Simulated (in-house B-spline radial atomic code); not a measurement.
Configurations of neutral flerovium, with energies counted from [Rn] 5f14 6d10 7s2 7p2. All numbers are computed (Dirac-Hartree-Fock, average of configuration; Fermi nucleus of rms radius 6.10357 fm) with a B-spline radial code for spherical atoms, not measured. Energies include first-order Breit, QED and recoil terms.

Occupations are held fixed; configurations that lie above the ionisation limit could autoionise.

| configuration | E - E(ref) (eV) | highest orbital | its <r> (bohr) |
| --- | --- | --- | --- |
| [Rn] 5f14 6d10 7s2 7p1 8d1 | 5.3709 | 8d5/2 | 20.92 |
| [Rn] 5f14 6d10 7s2 7p1 11s1 | 5.7219 | 11s1/2 | 40.43 |
| [Rn] 5f14 6d10 6f1 7s1 7p2 | 17.613 | 6f5/2 | 17.9 |
| [Rn] 5f14 6d9 7s2 7p2 8s1 | 17.773 | 8s1/2 | 6.691 |
| [Rn] 5f14 6d10 7s1 7p2 9d1 | 17.908 | 9d5/2 | 33.68 |
| [Rn] 5f14 6d9 7s2 7p2 8f1 | 20.586 | 8f5/2 | 47.8 |

Q: Order these further configurations by energy, lowest first.
A. [Rn] 5f14 6d9 7s2 7p2 9f1
B. [Rn] 5f14 6d10 6g1 7s2 7p1
C. [Rn] 5f13 6d10 6g1 7s2 7p2
D. [Rn] 5f13 6d10 7s2 7p2 7d1
E. [Xe] 4f14 5d9 5f14 5g1 6s2 6p6 6d10 7s2 7p2

A: B (5.85 eV), A (20.686 eV), D (104.31 eV), C (105.5 eV), E (332.84 eV).

Q: How far above the reference does [Rn] 5f14 6d9 7s2 7p2 10s1 lie?

A: 20.167 eV; its least bound orbital is 10s1/2 with <r> = 25.75 bohr.

Q: How far above the reference does [Xe] 4f14 5d9 5f14 6s2 6p6 6d10 7s2 7p2 9f1 lie?

A: 333.11 eV; its least bound orbital is 9f5/2 with <r> = 67.27 bohr.

Time and hardware: 14 timed runs behind this took 1.9 to 10 s of wall time each (median 6.9 s), on one thread (processor not recorded).
